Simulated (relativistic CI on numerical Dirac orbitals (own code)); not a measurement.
# Radial parameters of U⁸⁶⁺

Computed by Dirac-Coulomb-Breit CI, orbitals from a KLI potential per configuration, model QED, unscaled Slater integrals (own radial code, finite nucleus).

Slater integrals F^k, G^k are unscaled and averaged over j, outside the closed core 1s2; ζ comes from projecting the Hamiltonian with its Breit term on Σ l·s of the shell.

- 2s2.2p2: F^2(2p,2p) = 1.8194e+06, ζ(2p) = 2.178e+07 cm⁻¹; <r>(2p) = 0.05054, <r^2>(2p) = 0.003152 (bohr units).
- 2s.2p3: F^2(2p,2p) = 1.8186e+06, G^1(2s,2p) = 2.0155e+06, ζ(2p) = 2.1756e+07 cm⁻¹; <r>(2s) = 0.05492, <r^2>(2s) = 0.003633, <r>(2p) = 0.05056, <r^2>(2p) = 0.003155 (bohr units).
- 2p4: F^2(2p,2p) = 1.817e+06, ζ(2p) = 2.1734e+07 cm⁻¹; <r>(2p) = 0.0506, <r^2>(2p) = 0.00316 (bohr units).

Averages of the first 10 configurations, taken without configuration mixing, which lowers the lowest level and can move excited configurations by several eV; other configurations of the list can lie among them:

```json
{"Configuration": "2s2.2p2", "Parity": "even", "States": "15", "Average energy above the lowest level (eV)": "5364.4"}
{"Configuration": "2s.2p3", "Parity": "odd", "States": "40", "Average energy above the lowest level (eV)": "8509.9"}
{"Configuration": "2p4", "Parity": "even", "States": "15", "Average energy above the lowest level (eV)": "11739.4"}
{"Configuration": "2s2.2p.3s", "Parity": "odd", "States": "12", "Average energy above the lowest level (eV)": "20449.8"}
{"Configuration": "2s2.2p.3p", "Parity": "even", "States": "36", "Average energy above the lowest level (eV)": "21386.4"}
{"Configuration": "2p3.3s", "Parity": "odd", "States": "40", "Average energy above the lowest level (eV)": "26743.1"}
{"Configuration": "2s2.2p.3d", "Parity": "odd", "States": "60", "Average energy above the lowest level (eV)": "22053.6"}
{"Configuration": "2p3.3p", "Parity": "even", "States": "120", "Average energy above the lowest level (eV)": "27660.9"}
{"Configuration": "2p3.3d", "Parity": "odd", "States": "200", "Average energy above the lowest level (eV)": "28329.2"}
{"Configuration": "2s.2p2.3s", "Parity": "even", "States": "60", "Average energy above the lowest level (eV)": "23554.2"}
```

Run time: the calculation behind this needed 0.96 s of wall time on one thread (processor not recorded).
